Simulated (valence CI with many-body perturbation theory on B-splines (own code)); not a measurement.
## Fm60+: calculated level list

Computed by relativistic CI+MBPT: four valence electrons over a frozen Dirac-Fock core [Kr], radial functions for each j: 9 s, 9 p, 10 d, 8 f, 5 g, 3 h, 1 i, with the one-electron correlation potential Σ1 (screened to all orders), the two-electron term Σ2, the three-electron term Σ3, Breit, model QED; selected single and double excitations, second order for the rest (own B-spline code, finite nucleus).

No measured spectrum was set against this ion. As an estimate, large intervals hold to a few tenths of a per cent, small ones and those within an open d or f shell to about a per cent. The list stops below the first excitations out of the core. Only levels of the ground parity were solved; by the run's estimate the other parity begins above the list, which can be wrong where configurations are misplaced.

Levels 1 to 18 of 18, with energies above the lowest level, (4d3/2^4) J=0. "Leading %" is the weight of the configuration and term that name the level; weights of strongly mixed levels are sums over their largest components and can fall short. In the jj column 3d3/2^4 stands for four electrons in 3d with j = 3/2. Lifetimes count E1, E2, E3, M1 and M2 decay at the calculated energies, and are blank where another channel may lead or the interval is too uncertain; long ones can be off by a factor of two.

| No. | Configuration | Term | J | E (cm⁻¹) | Leading % | Lifetime | Leading jj |
| --- | --- | --- | --- | --- | --- | --- | --- |
| 1 | 4d⁴ | ³P | 0 | 0 | 62 |  | 4d3/2^4 (100 %) |
| 2 | 4d⁴ | ⁵D | 1 | 676180 | 52 | 141 ns | 4d3/2^3 4d5/2 (100 %) |
| 3 | 4d⁴ | ³F | 4 | 737060 | 27 |  | 4d3/2^3 4d5/2 (100 %) |
| 4 | 4d⁴ | ⁵D | 2 | 754910 | 23 | 60.4 μs | 4d3/2^3 4d5/2 (99 %) |
| 5 | 4d⁴ | ³F | 3 | 768540 | 32 |  | 4d3/2^3 4d5/2 (99 %) |
| 6 | 4d⁴ | ⁵D | 2 | 1391700 | 61 | 86.9 ns | 4d3/2^2 4d5/2^2 (99 %) |
| 7 | 4d⁴ | ⁵D | 0 | 1395200 | 68 | 67.2 ns | 4d3/2^2 4d5/2^2 (99 %) |
| 8 | 4d⁴ | ³H | 4 | 1412400 | 41 | 141 ns | 4d3/2^2 4d5/2^2 (100 %) |
| 9 | 4d⁴ | ⁵D | 3 | 1419500 | 47 | 142 ns | 4d3/2^2 4d5/2^2 (99 %) |
| 10 | 4d⁴ | ³H | 5 | 1438700 | 65 | 298 ns | 4d3/2^2 4d5/2^2 (100 %) |
| 11 | 4d⁴ | ¹I | 6 | 1455900 | 57 |  | 4d3/2^2 4d5/2^2 (100 %) |
| 12 | 4d⁴ | ³D | 1 | 1464100 | 47 | 162 ns | 4d3/2^2 4d5/2^2 (99 %) |
| 13 | 4d⁴ | ³F | 3 | 1474400 | 45 | 233 ns | 4d3/2^2 4d5/2^2 (99 %) |
| 14 | 4d⁴ | ³G | 4 | 1482900 | 50 | 748 ns | 4d3/2^2 4d5/2^2 (100 %) |
| 15 | 4d⁴ | ³F | 2 | 1489900 | 35 | 478 ns | 4d3/2^2 4d5/2^2 (99 %) |
| 16 | 4d⁴ | ³F | 2 | 1550000 | 55 | 149 ns | 4d3/2^2 4d5/2^2 (99 %) |
| 17 | 4d⁴ | ³F | 4 | 1573900 | 64 | 546 ns | 4d3/2^2 4d5/2^2 (99 %) |
| 18 | 4d⁴ | ¹D | 2 | 1638600 | 54 | 3.11 μs | 4d3/2^2 4d5/2^2 (99 %) |

The ionisation energy to 4d³ ²D3/2 of the next ion comes out as 3988.2 eV (NIST: 3986 ± 10 eV (theoretical)). All 18 levels together are meant to be complete up to 1696800 cm⁻¹.

Timing: the calculation behind this took 1.9 min of wall time on one thread of Arm Neoverse V1. The host was shared with other jobs.
